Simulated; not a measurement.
All-electron atom: Np V in [Rn] 6d1 7s2 (not the ground configuration). Calculated with a radial shooting solver on a logarithmic mesh with Libxc functionals: scalar-relativistic Kohn-Sham, r2SCAN, spin-unpolarised, spherical densities, finite nucleus; meta-GGA in the generalised Kohn-Sham scheme; Fermi nuclear charge, rms radius 5.7436 fm.

Normalised radial functions P(r) = r R(r), r in bohr:

r	5d	6d
0.002146	0.0002	0.0001
0.002498	0.0003	0.0001
0.002908	0.0005	0.0002
0.003385	0.0007	0.0003
0.003973	0.0011	0.0004
0.004625	0.0016	0.0006
0.005384	0.0024	0.0010
0.006268	0.0035	0.0014
0.007355	0.0053	0.0022
0.008563	0.0078	0.0032
0.009968	0.0115	0.0047
0.0116	0.0168	0.0069
0.01351	0.0244	0.0099
0.01585	0.0358	0.0146
0.01846	0.0510	0.0208
0.02149	0.0718	0.0293
0.02501	0.0997	0.0406
0.02912	0.1360	0.0554
0.03417	0.1847	0.0752
0.03978	0.2410	0.0981
0.04631	0.3054	0.1242
0.05392	0.3739	0.1519
0.06277	0.4385	0.1779
0.07366	0.4890	0.1980
0.08575	0.5039	0.2033
0.09983	0.4684	0.1879
0.1162	0.3673	0.1455
0.1353	0.1946	0.0740
0.1588	-0.0527	-0.0276
0.1848	-0.3163	-0.1344
0.2152	-0.5535	-0.2281
0.2505	-0.6990	-0.2809
0.2916	-0.6945	-0.2687
0.3422	-0.4962	-0.1737
0.3984	-0.1424	-0.0169
0.4638	0.3067	0.1704
0.5399	0.7543	0.3380
0.6286	1.0980	0.4316
0.7376	1.2694	0.4072
0.8587	1.2346	0.2578
0.9997	1.0476	0.0111
1.164	0.7826	-0.2799
1.366	0.5028	-0.5610
1.59	0.2889	-0.7443
1.851	0.1438	-0.8139
2.155	0.0610	-0.7714
2.508	0.0215	-0.6452
2.944	0.0058	-0.4682
3.427	0.0014	-0.3019
3.99	0.0003	-0.1679
4.644	0.0000	-0.0789
5.407	0.0000	-0.0306
6.345	0.0000	-0.0089
7.387	0.0000	-0.0021
8.599	0.0000	-0.0004

5d: eigenvalue -167.02 eV, 2 radial nodes at r = 0.154, 0.419 bohr, <r> = 0.846 bohr, 90 % of the charge inside 1.22 bohr. 6d: eigenvalue -40.771 eV, 3 radial nodes at r = 0.152, 0.404, 1.01 bohr, <r> = 2.09 bohr, 90 % of the charge inside 3.01 bohr.

Time and hardware: the calculation behind this took 0.16 s of wall time on one thread of Intel Xeon Platinum 8488C. The host was shared with other jobs, which can slow a run.
